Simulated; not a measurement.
Species: Bh V. Configuration: [Rn] 5f14 6d3. Calculated with a radial shooting solver on a logarithmic mesh with Libxc functionals: Dirac Kohn-Sham, PBEsol, spin-unpolarised, spherical densities, point nucleus; open shells fill j = l - 1/2 first.

Radial electron density D(r) = 4 pi r^2 rho(r):

r (bohr),D(r) (e/bohr)
0.0009991,57.47
0.001343,77.13
0.001821,101.6
0.002448,128.3
0.003317,155.4
0.00446,176.3
0.006044,185.9
0.008126,180.3
0.01101,164.9
0.01493,157.2
0.02007,173.6
0.0272,205.4
0.03657,212.4
0.04956,184.8
0.06663,182.4
0.0903,214.8
0.1214,188.3
0.1645,146.2
0.2212,165.9
0.2998,124.1
0.4031,67.97
0.5463,64.71
0.7345,48.16
0.9954,26.88
1.338,13.80
1.814,5.070
2.438,1.241
3.305,0.1648
4.443,0.009515
6.022,0.0001231

D(r) has 5 maxima, at r = 0.00624, 0.0332, 0.0955, 0.227, 0.521 bohr, and minima at 0.0143, 0.0586, 0.165, 0.458 bohr, inside which lie 2.18, 10.67, 30.23, 63.83 electrons.

Time and hardware: the calculation behind this needed 0.21 s (wall time) on one thread of AMD EPYC 7R43. The host was shared with other jobs.
